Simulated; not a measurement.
`C=[CH][In]([F])[F]` + `[OH][AlH2]` → `C=C[O][AlH2]` + `[F][InH][F]`  (substitution at a C–In bond)

Program: an electronic-structure code. Geometries: PBE0-D4/def2-TZVP. ΔE: electronic, gas phase. CCSD(T)/CBS is the MP2 limit (def2-TZVPP, def2-QZVPP) plus CCSD(T) − MP2 in def2-TZVPP, frozen cores. This one scheme is used for every species. Functionals use def2-TZVPP. def2 core potentials past Kr. For In outer-core shells are correlated without core-valence functions, which leaves a few kJ/mol of doubt a bond. One conformer a species, not always the lowest.

```tsv
level	ΔE (kJ/mol)	difference from CCSD(T)/CBS
revPBE-D4	38.1	-18.8
B97M-V	30.2	-26.7
BHLYP-D4	39.5	-17.4
CAM-B3LYP-D4	35.9	-21.0
B2PLYP	46.9	-10.0
CCSD(T)/def2-SVP	32.4	-24.5
HF/def2-TZVPP	35.6	-21.3
CCSD/def2-TZVPP	51.7	-5.2
SCS-MP2/def2-QZVPP	58.3	1.4
MP2/CBS(def2)	65.0	8.1
CCSD(T)/CBS	56.9	0
```

Largest T1 diagnostic among the species: 0.017.

At CCSD(T), def2-SVP lies −24.5 kJ/mol from the extrapolated value and def2-TZVPP −3.5 kJ/mol. In def2-TZVPP, CCSD(T) changes the Hartree–Fock value by +17.8 kJ/mol (the triples alone add +1.7 kJ/mol) and MP2 changes it by +25.9 kJ/mol. Leaving LDA and LC-ωPBE aside and taking each functional with its dispersion term where it has one, the values, not all of them listed here, spread over 17.0 kJ/mol, from B97M-V to PBE-QIDH. LDA lies −13.7 kJ/mol from PBE without D4.

CCSD(T)/CBS has its own doubt, a few kJ/mol and more with outer-core shells, so smaller differences from it don't rank the levels.

Wall times of runs on species here (4 to 9 atoms): revPBE-D4/def2-TZVPP single point (4 runs), 0.5 to 2.3 s each; BHLYP-D4/def2-TZVPP single point (4 runs), 0.86 to 3.3 s each; MP2/def2-QZVPP single point (3 runs), 8 to 22 s each; PBE0-D4/def2-TZVP vibrational analysis (4 runs), 22 s to 2.1 min each. They ran on 2 to 4 threads of Arm Neoverse V1 (where recorded). Some hosts were shared with other jobs. The program was a development build.
